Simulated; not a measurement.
A made-up structure of C₂H₆B₂, closed shell:

```
10
angstrom
B -0.0280 1.7822 0.0115
B -0.1245 0.3819 0.8639
C -0.0336 -1.0813 0.3791
C 0.1448 -1.3995 -0.9081
H -1.0022 2.3384 -0.4181
H 0.5821 -0.5233 0.9242
H -0.2926 0.5726 2.0478
H -0.1154 -1.9044 1.0872
H 0.2080 -2.4280 -1.2543
H 0.2349 -0.6328 -1.6729
```

It is relaxed with PBE-D4/def2-SVP and then PBE0-D4/def2-TZVP. Atoms count as bonded within 1.22 times the sum of their covalent radii (H–H: 0.88 Å). The end point is not checked to be a true minimum.

Does its bonding change? (A judgement: the text doesn't fix the answer.)

Computed: Yes. Formed: B1–H6, B1–H7; broken: C3–H6.

Where it ends: The first stage lowers the energy by 4.45 eV in 35 steps. It ends as C₂H₆B₂ ([CH2][CH][B]12[H][BH]1[H]2):
B1  (-0.463, 1.631, 0.699)
B2  (-0.406, 0.187, 0.449)
C3  (-0.234, -1.315, 0.231)
C4  (0.260, -1.883, -0.868)
H5  (-0.430, 2.791, 0.891)
H6  (0.343, 1.108, -0.229)
H7  (0.151, 0.814, 1.543)
H8  (-0.583, -1.969, 1.028)
H9  (0.315, -2.961, -0.977)
H10  (0.622, -1.295, -1.706)
(Å)

Labels in which every atom is bracketed show which atoms are joined, not bond orders.

For scale, one of the runs: PBE0-D4/def2-TZVP relaxation, 160 basis functions, launched by `dft run in.yaml --threads 2 --pin off --events-out ev --progress --plain --max-ram 4352MiB`. The run took about 20 s on 2 CPU threads of an Intel Xeon 6975P-C (shared host).
